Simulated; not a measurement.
Consider the formal exchange of groups at a B–Br bond: `CB(O)Br` + `BC` → `BCB(C)O` + HBr.

Calculated with an electronic-structure code (gas phase, PBE0-D4/def2-TZVP geometries, no zero-point term in ΔE). CCSD(T)/CBS adds triple-zeta CCSD(T) − MP2 to the extrapolated MP2 energy (def2 sets, frozen cores). This one scheme is used for every species. Functionals use def2-TZVPP. For Br outer-core shells are correlated without core-valence functions, which leaves a few kJ/mol of doubt a bond. Scalar relativity is left out up to krypton. Each species was taken in one conformer, which may not be the lowest.

CCSD(T)/CBS gives +17.8 kcal/mol.

Question: Another level gave +18.4 kcal/mol. Which?
A. HF/def2-TZVPP
B. LC-ωPBE/def2-TZVPP
C. LDA (SPW92)/def2-TZVPP
D. r2SCANh/def2-TZVPP

Answer: D. r2SCANh 18.4, LDA (SPW92) 15.8, HF/def2-TZVPP 20.7, LC-ωPBE 17.4 kcal/mol.

Largest T1 diagnostic among the species: 0.012.

Leaving LDA and LC-ωPBE aside and taking each functional with its dispersion term where it has one, the values, not all of them listed here, spread over 1.9 kcal/mol, from revPBE-D4 to BHLYP-D4. LDA lies −1.8 kcal/mol from PBE without D4. In def2-TZVPP, CCSD(T) changes the Hartree–Fock value by −3.4 kcal/mol (the triples alone add −0.2 kcal/mol) and MP2 changes it by −2.2 kcal/mol. At CCSD(T), def2-SVP lies −1.4 kcal/mol from the extrapolated value and def2-TZVPP −0.5 kcal/mol.

CCSD(T)/CBS has its own doubt, a few kJ/mol and more with outer-core shells, so smaller differences from it don't rank the levels.

Wall-clock times of runs on species here (2 to 13 atoms): revPBE-D4/def2-TZVPP single point (4 runs), 0.59 to 2.1 s each; PBE0-D4/def2-TZVPP single point (4 runs), 0.5 to 2.8 s each; CCSD(T)/def2-SVP single point (4 runs), 0.45 to 6.5 s each; PBE0-D4/def2-TZVP vibrational analysis (4 runs), 3.5 s to 2.8 min each. They ran on 2 to 4 threads of AMD EPYC 7R13 or Arm Neoverse V1 (where recorded). Some hosts were shared, so the times are rough. The program was a development build.
